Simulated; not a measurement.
Input for the program:
Input:
```yaml
crystal:
  periodic: [false, false, false]
  atoms:
    - {symbol: Ge, position_ang: [-0.00000000, -0.00000000, -1.16521925]}
    - {symbol: Ge, position_ang: [0.00000000, 0.00000000, 1.16521925]}
basis:
  gaussian:
    orbitals: pcseg-0.json
hamiltonian:
  xc: blyp
magnetization: {spin_polarized: true, initial_magnetization: 2}
```
The basis file holds pcseg-0 in the JSON format of the Basis Set Exchange.

### Question
What does this run give for the total energy, <S^2>, number of basis functions?

### Answer

| Property | Value |
|---|---|
| total energy | -4148.969579 Ha |
| <S^2> | 2.001 |
| number of basis functions | 44 |
